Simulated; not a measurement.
## Molecular dynamics of CH$_{9}$NSSi$_{2}$

input.yaml

```yaml
crystal:
  periodic: [false, false, false]
  atoms:
    - { symbol: "N", position_ang: [-0.826871, 1.97163, 1.119254] }
    - { symbol: C, position_ang: [-0.875199, 0.945672, 0.093891] }
    - { symbol: Si, position_ang: [0.588076, -0.255828, 0.506792] }
    - { symbol: Si, position_ang: [0.124887, -2.246991, -0.577105] }
    - { symbol: S, position_ang: [2.262587, 0.775193, -0.214061] }
    - { symbol: H, position_ang: [-0.247066, 2.79233, 0.776245] }
    - { symbol: H, position_ang: [-1.759585, 2.456178, 1.201327] }
    - { symbol: H, position_ang: [-1.816631, 0.208178, 0.258945] }
    - { symbol: H, position_ang: [-0.826111, 1.311659, -0.948244] }
    - { symbol: H, position_ang: [0.896481, -0.572462, 1.903852] }
    - { symbol: H, position_ang: [0.226232, -2.21241, -1.939153] }
    - { symbol: H, position_ang: [0.926294, -3.417864, -0.181275] }
    - { symbol: H, position_ang: [-1.280552, -2.147415, -0.149781] }
    - { symbol: H, position_ang: [1.875755, 0.880796, -1.486462] }
basis:
  gaussian: { orbitals: STO-3G }
hamiltonian:
  xc: pbe0
  dispersion: d4
md:
  timestep: 4.0
  n_steps: 40
  ensemble: nvt_langevin
  temperature: 100.0
  initial_velocities: maxwell_boltzmann
  seed: 723045
  friction: 0.01
scf:
  lower_state_search: "off"
```

Command:

```bash
$ dft run input.yaml --threads 1 --pin off --max-ram 2048MiB --backend cpu --events-out ev --progress --plain --runs-dir out
```

It goes on from the last frame of an earlier run, with new velocities.

Output, in part (step lines, the closing report, with atoms numbered from 0):

```
md step     0: t =     0.00 fs  T =    92.9 K  F+E_penalty+E_count = -28916.18725773 eV  E_kin = 0.168038 eV  (12 SCF iters)
[... lines left out ...]
Total energy: -28841.73430348 eV, -1059.9141860231 hartree
Atom 0 at    -2.486659     7.271705     6.703656 Å, force     0.000569    -0.003145    -0.002610 eV/Å
Atom 1 at     3.593248    -3.492442    -0.014934 Å, force    -2.577518     1.960307     1.461460 eV/Å
Atom 2 at     2.391846    -2.244539     0.868316 Å, force    -1.948136    -4.031887    -3.115370 eV/Å
Atom 3 at     0.383371    -1.637690    -0.350766 Å, force     2.438507    -1.108075     1.421846 eV/Å
Atom 4 at    11.302980    -4.875209     5.955029 Å, force    -0.000409     0.000044    -0.000212 eV/Å
Atom 5 at  -167.112841    65.421564    43.389431 Å, force     0.000256    -0.000001    -0.000309 eV/Å
Atom 6 at  -126.602619    65.399904    -6.136197 Å, force    -0.000246    -0.000003     0.000309 eV/Å
Atom 7 at   -10.554091    -2.309290    -1.029351 Å, force     0.011353     0.000759     0.001345 eV/Å
Atom 8 at    -5.878498     6.899696   -19.408435 Å, force     0.007762    -0.002802     0.012326 eV/Å
Atom 9 at     5.299294   -13.826809     3.440610 Å, force    -0.024703     0.024268    -0.001929 eV/Å
Atom 10 at    -0.310142     4.956440   -10.680136 Å, force    -0.007395     0.001712    -0.010167 eV/Å
Atom 11 at     0.293337    -9.105169     3.112783 Å, force     0.024248    -0.016881    -0.000875 eV/Å
Atom 12 at     1.319651    -3.946945     0.560666 Å, force     2.075708     3.175707     0.234169 eV/Å
Atom 13 at   -71.980837    76.660825  -301.184511 Å, force     0.000004    -0.000003     0.000017 eV/Å
Dipole moment:    16.079046    -8.559104    11.991414 e Å
```

The steps, from the saved trajectory:

```csv
time (fs),T (K),potential energy less start (eV)
0.0,93,0.000
4.0,841,0.630
8.0,24280,14.985
12.0,94168,15.799
16.0,88137,21.512
20.0,80033,24.972
24.0,73764,25.837
28.0,67933,27.892
32.0,63516,26.509
36.0,195115,47.640
40.0,609110,28.549
44.0,561502,30.090
48.0,517299,31.410
52.0,478158,29.850
56.0,442191,32.536
60.0,407626,37.050
64.0,373805,40.322
68.0,348197,39.865
72.0,319121,47.060
76.0,306428,49.849
80.0,359484,70.268
84.0,580466,61.608
88.0,535828,60.671
92.0,495099,61.727
96.0,455911,62.288
100.0,421281,62.573
104.0,389815,62.609
108.0,359640,62.234
112.0,331985,62.450
116.0,306468,62.697
120.0,283153,61.943
124.0,261692,63.075
128.0,245043,66.916
132.0,225576,68.960
136.0,213304,70.388
140.0,197359,70.944
144.0,184807,67.490
148.0,171149,70.204
152.0,156116,73.978
156.0,144409,74.478
160.0,133423,74.453
```

The run went to its last step. The temperature shot up to 610000 K, far beyond the bath's, so the integration failed: the time step of 4 fs is too long for the fastest motions that this run met, and the later frames carry no physical meaning.

Parted: N1–C2 1.45 → 14.07 Å, N1–H6 1.06 → 178.41 Å, N1–H7 1.05 → 137.65 Å, C2–H8 1.21 → 14.23 Å, C2–H9 1.11 → 23.95 Å, Si3–S5 2.09 → 10.59 Å. It ends as CSi2 + H + H + H + H + H + H + H + H + H + N + S. Pairs count as bonded within 1.25 times the sum of covalent radii (0.12 Å more for H–H).

Last frame:

```xyz
14
Properties=species:S:1:pos:R:3
N -2.487 7.272 6.704
C 3.593 -3.492 -0.015
Si 2.392 -2.244 0.868
Si 0.383 -1.638 -0.351
S 11.303 -4.875 5.955
H -167.113 65.422 43.389
H -126.603 65.400 -6.136
H -10.554 -2.309 -1.029
H -5.878 6.900 -19.408
H 5.299 -13.827 3.441
H -0.310 4.956 -10.680
H 0.293 -9.105 3.113
H 1.320 -3.947 0.561
H -71.981 76.661 -301.185
```

Time of the run: 6.8 min on 1 thread of Arm Neoverse V1 (shared host), peak memory 0.14 GiB.
